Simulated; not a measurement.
Reaction (redistribution): `BB[SiH2]O` + `CC[NH][AlH2]` → `O[SiH2][NH][AlH2]` + `BBCC`

Program: an electronic-structure code. Geometries: PBE0-D4/def2-TZVP. ΔE: electronic, gas phase. CCSD(T)/CBS adds triple-zeta CCSD(T) − MP2 to the extrapolated MP2 energy (def2 sets, frozen cores). DFT in def2-TZVPP. B3LYP here is the variant with VWN-RPA as its local correlation; programs differ in this. HSE06 is defined as in plane-wave codes. Each species was taken in one conformer, which may not be the lowest. Close contacts that the SMILES don't draw, and that count in the energies: H···B 1.34 Å in `BB[SiH2]O`.

```json
{"level": "LDA (SPW92)", "ΔE (kJ/mol)": "-70.8", "difference from CCSD(T)/CBS": "61.8"}
{"level": "PBE-D4", "ΔE (kJ/mol)": "-97.5", "difference from CCSD(T)/CBS": "35.1"}
{"level": "revPBE-D4", "ΔE (kJ/mol)": "-103.5", "difference from CCSD(T)/CBS": "29.1"}
{"level": "BLYP-D4", "ΔE (kJ/mol)": "-134.2", "difference from CCSD(T)/CBS": "-1.6"}
{"level": "r2SCAN-D4", "ΔE (kJ/mol)": "-121.6", "difference from CCSD(T)/CBS": "11.0"}
{"level": "B97M-V", "ΔE (kJ/mol)": "-131.1", "difference from CCSD(T)/CBS": "1.5"}
{"level": "PBE0-D4", "ΔE (kJ/mol)": "-115.7", "difference from CCSD(T)/CBS": "16.9"}
{"level": "B3LYP-D4", "ΔE (kJ/mol)": "-145.6", "difference from CCSD(T)/CBS": "-13.0"}
{"level": "r2SCANh-D4", "ΔE (kJ/mol)": "-125.2", "difference from CCSD(T)/CBS": "7.4"}
{"level": "r2SCAN0-D4", "ΔE (kJ/mol)": "-130.6", "difference from CCSD(T)/CBS": "2.0"}
{"level": "HSE06-D4", "ΔE (kJ/mol)": "-115.6", "difference from CCSD(T)/CBS": "17.0"}
{"level": "CAM-B3LYP-D4", "ΔE (kJ/mol)": "-150.5", "difference from CCSD(T)/CBS": "-17.9"}
{"level": "ωB97X-V", "ΔE (kJ/mol)": "-141.9", "difference from CCSD(T)/CBS": "-9.3"}
{"level": "ωB97M-V", "ΔE (kJ/mol)": "-134.5", "difference from CCSD(T)/CBS": "-1.9"}
{"level": "B2PLYP", "ΔE (kJ/mol)": "-144.6", "difference from CCSD(T)/CBS": "-12.0"}
{"level": "PBE", "ΔE (kJ/mol)": "-98.7", "difference from CCSD(T)/CBS": "33.9"}
{"level": "revPBE", "ΔE (kJ/mol)": "-109.0", "difference from CCSD(T)/CBS": "23.6"}
{"level": "BLYP", "ΔE (kJ/mol)": "-137.4", "difference from CCSD(T)/CBS": "-4.8"}
{"level": "r2SCAN", "ΔE (kJ/mol)": "-121.7", "difference from CCSD(T)/CBS": "10.9"}
{"level": "PBE0", "ΔE (kJ/mol)": "-116.5", "difference from CCSD(T)/CBS": "16.1"}
{"level": "B3LYP", "ΔE (kJ/mol)": "-147.6", "difference from CCSD(T)/CBS": "-15.0"}
{"level": "r2SCANh", "ΔE (kJ/mol)": "-125.3", "difference from CCSD(T)/CBS": "7.3"}
{"level": "r2SCAN0", "ΔE (kJ/mol)": "-130.8", "difference from CCSD(T)/CBS": "1.8"}
{"level": "HSE06", "ΔE (kJ/mol)": "-116.3", "difference from CCSD(T)/CBS": "16.3"}
{"level": "BHLYP", "ΔE (kJ/mol)": "-171.2", "difference from CCSD(T)/CBS": "-38.6"}
{"level": "CAM-B3LYP", "ΔE (kJ/mol)": "-151.3", "difference from CCSD(T)/CBS": "-18.7"}
{"level": "LC-ωPBE", "ΔE (kJ/mol)": "-130.4", "difference from CCSD(T)/CBS": "2.2"}
{"level": "RPA@PBE/def2-TZVPP", "ΔE (kJ/mol)": "-134.9", "difference from CCSD(T)/CBS": "-2.3"}
{"level": "HF/def2-SVP", "ΔE (kJ/mol)": "-219.7", "difference from CCSD(T)/CBS": "-87.1"}
{"level": "MP2/def2-SVP", "ΔE (kJ/mol)": "-129.7", "difference from CCSD(T)/CBS": "2.9"}
{"level": "CCSD/def2-SVP", "ΔE (kJ/mol)": "-144.1", "difference from CCSD(T)/CBS": "-11.5"}
{"level": "CCSD(T)/def2-SVP", "ΔE (kJ/mol)": "-131.3", "difference from CCSD(T)/CBS": "1.3"}
{"level": "HF/def2-TZVPP", "ΔE (kJ/mol)": "-224.4", "difference from CCSD(T)/CBS": "-91.8"}
{"level": "CCSD/def2-TZVPP", "ΔE (kJ/mol)": "-150.2", "difference from CCSD(T)/CBS": "-17.6"}
{"level": "CCSD(T)/def2-TZVPP", "ΔE (kJ/mol)": "-135.2", "difference from CCSD(T)/CBS": "-2.6"}
{"level": "HF/def2-QZVPP", "ΔE (kJ/mol)": "-225.1", "difference from CCSD(T)/CBS": "-92.5"}
{"level": "SCS-MP2/def2-QZVPP", "ΔE (kJ/mol)": "-146.0", "difference from CCSD(T)/CBS": "-13.4"}
{"level": "HF/CBS(def2)", "ΔE (kJ/mol)": "-225.2", "difference from CCSD(T)/CBS": "-92.6"}
{"level": "MP2/CBS(def2)", "ΔE (kJ/mol)": "-127.8", "difference from CCSD(T)/CBS": "4.8"}
{"level": "CCSD/CBS(def2)", "ΔE (kJ/mol)": "-147.6", "difference from CCSD(T)/CBS": "-15.0"}
{"level": "CCSD(T)/CBS", "ΔE (kJ/mol)": "-132.6", "difference from CCSD(T)/CBS": "0"}
```

(1) What do rigid-rotor, harmonic-oscillator terms from PBE0-D4/def2-TZVP frequencies (298.15 K, 1 bar) make of the CCSD(T)/CBS value? (Best estimate.)

Largest T1 diagnostic among the species: 0.012.

## Answers

(1) The program gave: ΔZPE = -7.8 kJ/mol, ΔH = -139.1 kJ/mol, ΔS = 16 J/(mol·K), ΔG = -143.9 kJ/mol. Modes under 50 cm⁻¹ make the entropy rough.

In def2-TZVPP, CCSD(T) changes the Hartree–Fock value by +89.2 kJ/mol (the triples alone add +15.0 kJ/mol) and MP2 changes it by +94.1 kJ/mol. From PBE to PBE0 (25 % exact exchange), in def2-TZVPP and without D4, ΔE moves by −17.8 kJ/mol.

CCSD(T)/CBS has its own doubt, a few kJ/mol and more with outer-core shells, so smaller differences from it don't rank the levels.

Wall-clock times of runs on species here (10 to 12 atoms): revPBE-D4/def2-TZVPP single point (4 runs), 2 to 3.1 s each; LC-wPBE/def2-TZVPP single point (4 runs), 2.7 to 4.3 s each; B3LYP-D4/def2-TZVPP single point (4 runs), 4.5 to 7.5 s each; r2SCAN0-D4/def2-TZVPP single point (4 runs), 3.8 to 7.5 s each; MP2/def2-QZVPP single point (4 runs), 19 to 47 s each; CCSD(T)/def2-TZVPP single point (4 runs), 65 s to 10 min each. They ran on 2 threads of various AMD EPYC, Arm Neoverse and Intel Xeon processors. The hosts were shared, so the times are rough. The program was a development build.
